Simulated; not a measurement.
Reaction (ligand exchange at the Si–C bond): `[SiH3]C([SiH3])=[Se]` + `[NH2][AlH][SeH]` → `[SiH3][NH][AlH][SeH]` + `[SiH3]C=[Se]`

Computed with an electronic-structure code on PBE0-D4/def2-TZVP structures; ΔE is electronic, products minus reactants. CCSD(T)/CBS adds triple-zeta CCSD(T) − MP2 to the extrapolated MP2 energy (def2 sets, frozen cores). Functionals use def2-TZVPP. B3LYP here is the variant with VWN-RPA as its local correlation; programs differ in this. For Se outer-core shells are correlated without core-valence functions, which leaves a few kJ/mol of doubt a bond. Scalar relativity is left out up to krypton. One conformer a species, not always the lowest.

`[SiH3]C([SiH3])=[Se]`:

Cartesian coordinates in Å:
```
Si -1.062 -1.151 0.492
C 0.376 0.048 0.622
Si 0.853 1.124 -0.839
Se 1.287 0.163 2.132
H -1.015 -2.147 1.587
H -2.321 -0.360 0.561
H -1.018 -1.826 -0.835
H 1.739 2.230 -0.408
H 1.544 0.261 -1.835
H -0.382 1.658 -1.477
```

`[NH2][AlH][SeH]`:

Cartesian coordinates in Å:
```
N -0.865 0.691 -0.984
Al 0.430 -0.010 -0.016
Se -0.177 -1.221 1.871
H -1.851 0.614 -0.794
H -0.712 1.235 -1.818
H 1.940 0.187 -0.427
H 1.235 -1.496 2.168
```

`[SiH3][NH][AlH][SeH]`:

Cartesian coordinates in Å:
```
Si -0.325 -0.486 -1.649
N -0.944 0.024 -0.120
Al -0.073 0.427 1.378
Se 2.238 0.280 1.351
H -0.821 -1.837 -2.034
H 1.155 -0.531 -1.531
H -0.696 0.451 -2.745
H -1.952 0.100 -0.074
H -0.868 0.868 2.666
H 2.285 0.702 2.758
```

`[SiH3]C=[Se]`:

```xyz
7

Si   -0.507    0.478   -0.413
C     0.553   -0.693    0.591
Se    2.305   -0.637    0.637
H    -1.442    1.186    0.504
H    -1.320   -0.317   -1.373
H     0.355    1.444   -1.131
H     0.057   -1.462    1.186
```

```json
{"level": "PBE-D4", "ΔE (kcal/mol)": "-9.4", "difference from CCSD(T)/CBS": "2.2"}
{"level": "PBE0-D4", "ΔE (kcal/mol)": "-10.5", "difference from CCSD(T)/CBS": "1.1"}
{"level": "ωB97X-V", "ΔE (kcal/mol)": "-12.0", "difference from CCSD(T)/CBS": "-0.4"}
{"level": "ωB97M-V", "ΔE (kcal/mol)": "-11.9", "difference from CCSD(T)/CBS": "-0.3"}
{"level": "B2PLYP", "ΔE (kcal/mol)": "-12.0", "difference from CCSD(T)/CBS": "-0.4"}
{"level": "PBE", "ΔE (kcal/mol)": "-9.7", "difference from CCSD(T)/CBS": "1.9"}
{"level": "r2SCAN", "ΔE (kcal/mol)": "-11.2", "difference from CCSD(T)/CBS": "0.4"}
{"level": "B3LYP", "ΔE (kcal/mol)": "-12.0", "difference from CCSD(T)/CBS": "-0.4"}
{"level": "HF/def2-TZVPP", "ΔE (kcal/mol)": "-14.9", "difference from CCSD(T)/CBS": "-3.3"}
{"level": "MP2/def2-TZVPP", "ΔE (kcal/mol)": "-11.6", "difference from CCSD(T)/CBS": "0.0"}
{"level": "CCSD/def2-TZVPP", "ΔE (kcal/mol)": "-12.6", "difference from CCSD(T)/CBS": "-1.0"}
{"level": "CCSD(T)/def2-TZVPP", "ΔE (kcal/mol)": "-12.1", "difference from CCSD(T)/CBS": "-0.5"}
{"level": "SCS-MP2/def2-QZVPP", "ΔE (kcal/mol)": "-12.1", "difference from CCSD(T)/CBS": "-0.5"}
{"level": "HF/CBS(def2)", "ΔE (kcal/mol)": "-15.1", "difference from CCSD(T)/CBS": "-3.5"}
{"level": "MP2/CBS(def2)", "ΔE (kcal/mol)": "-11.1", "difference from CCSD(T)/CBS": "0.5"}
{"level": "CCSD/CBS(def2)", "ΔE (kcal/mol)": "-12.2", "difference from CCSD(T)/CBS": "-0.6"}
{"level": "CCSD(T)/CBS", "ΔE (kcal/mol)": "-11.6", "difference from CCSD(T)/CBS": "0"}
```

Largest T1 diagnostic among the species: 0.014.

In def2-TZVPP, CCSD(T) changes the Hartree–Fock value by +2.8 kcal/mol (the triples alone add +0.5 kcal/mol) and MP2 changes it by +3.3 kcal/mol. From PBE to PBE0 (25 % exact exchange), in def2-TZVPP and without D4, ΔE moves by −1.1 kcal/mol.

CCSD(T)/CBS has its own doubt, a few kJ/mol and more with outer-core shells, so smaller differences from it don't rank the levels.

Wall times of runs on species here (7 to 10 atoms): PBE-D4/def2-TZVPP single point (4 runs), 1.6 to 4.1 s each on 2 to 4 threads; wB97X-V/def2-TZVPP single point (4 runs), 4.6 to 12 s each on 2 to 4 threads; B97M-V/def2-TZVPP single point (3 runs), 7 to 12 s each on 2 threads; MP2/def2-QZVPP single point (4 runs), 4.3 to 26 s each on 2 to 4 threads, plus one NVIDIA H100 GPU for one of the runs; PBE0-D4/def2-TZVP relaxation (4 runs), 17 to 26 s each on 2 to 4 threads, plus one NVIDIA H100 GPU for one of the runs; PBE0-D4/def2-TZVP vibrational analysis (3 runs), 59 s to 2.1 min each on 2 threads, plus one NVIDIA H100 GPU for one of the runs. They ran on various AMD EPYC, Arm Neoverse and Intel Xeon processors. The hosts and some GPUs were shared, and the program was a development build.
